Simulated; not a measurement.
Species: Bk3+. Configuration: [Rn] 5f7.5 6d0.5 (fractional occupations, a model configuration).

Calculated with a radial shooting solver on a logarithmic mesh with Libxc functionals: Dirac Kohn-Sham, PBE, spin-unpolarised, spherical densities, point nucleus; open shells are shared between the two j in proportion to 2j + 1.

Energy parts (hartree):
total: -32227.3731
kinetic: 40873.9770
electron-nucleus: -84387.6226
Hartree: 11814.4235
exchange-correlation: -528.1509

Orbitals (lengths in bohr, moments of r in powers of bohr; <r^-3> diverges for s and p1/2):
| orbital | occ. | eigenvalue (hartree) | <r^-3> | <r^2> |
|---|---|---|---|---|
| 1s1/2 | 2 | -4852.443 | - | 0.0002239 |
| 2s1/2 | 2 | -925.7786 | - | 0.003271 |
| 2p1/2 | 2 | -893.7831 | - | 0.002228 |
| 2p3/2 | 4 | -709.9454 | 42900 | 0.003388 |
| 3s1/2 | 2 | -238.4488 | - | 0.02122 |
| 3p1/2 | 2 | -223.9882 | - | 0.01897 |
| 3p3/2 | 4 | -181.0338 | 10890 | 0.02503 |
| 3d3/2 | 4 | -158.7952 | 1949 | 0.01865 |
| 3d5/2 | 6 | -150.3687 | 1452 | 0.02024 |
| 4s1/2 | 2 | -63.44977 | - | 0.09729 |
| 4p1/2 | 2 | -56.84955 | - | 0.09648 |
| 4p3/2 | 4 | -45.35248 | 2961 | 0.1228 |
| 4d3/2 | 4 | -35.05397 | 502.9 | 0.1205 |
| 4d5/2 | 6 | -32.98368 | 363.8 | 0.1286 |
| 4f5/2 | 6 | -19.42114 | 92.81 | 0.1185 |
| 4f7/2 | 8 | -18.85782 | 86.23 | 0.1224 |
| 5s1/2 | 2 | -15.28815 | - | 0.4041 |
| 5p1/2 | 2 | -12.62833 | - | 0.4339 |
| 5p3/2 | 4 | -9.73250 | 742.4 | 0.5520 |
| 5d3/2 | 4 | -5.86812 | 107.2 | 0.6761 |
| 5d5/2 | 6 | -5.43559 | 76.22 | 0.7248 |
| 5f5/2 | 3.21429 | -1.27104 | 10.33 | 1.534 |
| 5f7/2 | 4.28571 | -1.21142 | 9.346 | 1.620 |
| 6s1/2 | 2 | -3.08122 | - | 1.911 |
| 6p1/2 | 2 | -2.28056 | - | 2.347 |
| 6p3/2 | 4 | -1.79098 | 119.6 | 3.147 |
| 6d3/2 | 0.2 | -0.90567 | 10.03 | 5.972 |
| 6d5/2 | 0.3 | -0.86595 | 6.970 | 6.466 |

The highest occupied level is 6d5/2 at -23.564 eV. The density falls to 0.001 e/bohr^3 at r = 3.55 bohr. Summed over all electrons, <r^2> = 51.27 bohr^2, which gives a Langevin (diamagnetic) susceptibility term of -40.6 x 10^-6 cm^3/mol.

Cost: the calculation behind this needed 0.37 s of wall time on one thread (processor not recorded).
